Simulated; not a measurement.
Reactions of C2H7AlTe, SMILES `[CH3][AlH][CH2][TeH]`.

Program: an electronic-structure code. Geometries: PBE0-D4/def2-TZVP. ΔE: electronic, gas phase. CCSD(T)/CBS is the MP2 limit (def2-TZVPP, def2-QZVPP) plus CCSD(T) − MP2 in def2-TZVPP, frozen cores. This one scheme is used for every species. Functionals use def2-TZVPP. def2 core potentials past Kr. For Ga, Ge, Te outer-core shells are correlated without core-valence functions, which leaves a few kJ/mol of doubt a bond. Scalar relativity is left out up to krypton. One conformer a species, not always the lowest. Close contacts that the SMILES don't draw, and that count in the energies: Te···Al 2.86 Å in `[CH3][AlH][CH2][TeH]`; Ga···S 2.62 Å in `S[CH2][GaH2]`.

| reaction | PBE0-D4 (kJ/mol) | ωB97X-V (kJ/mol) | CCSD/CBS(def2) (kJ/mol) |
| --- | --- | --- | --- |
| `[CH3][AlH][CH2][TeH]` + `S[CH2][GaH2]` → `SC[TeH]` + `[CH3][AlH][CH2][GaH2]` | 20 | 12 | 14 |
| `[CH3][AlH][CH2][TeH]` + `[OH][GeH3]` → `[GeH3][O]C[TeH]` + `[CH3][AlH2]` | 126 | 115 | 126 |
| `[CH3][AlH][CH2][TeH]` + `CNC` → `CNC[TeH]` + `[CH3][AlH][CH3]` | 29 | 23 | 27 |
| `[CH3][AlH][CH2][TeH]` + `C#CO` → `C#CO[CH2][AlH][CH3]` + H₂Te | 53 | 43 | 65 |

Problem. Give the CCSD(T)/CBS values in the same order. (Estimate.)

Solution. The program gave: 20, 129, 30, 64 kJ/mol.

Largest T1 diagnostic: 0.013, for `S[CH2][GaH2]`.

Wall-clock times of runs on species here (3 to 13 atoms): PBE0-D4/def2-TZVPP single point (13 runs), 0.25 to 4.8 s each on 2 to 4 threads; PBE0-D4/def2-TZVP vibrational analysis (10 runs), 1.5 s to 2.3 min each on 2 to 4 threads, plus one NVIDIA H100 GPU for one of the runs. They ran on various AMD EPYC, Arm Neoverse and Intel Xeon processors (where recorded). Some hosts and some GPUs were shared, and the program was a development build.
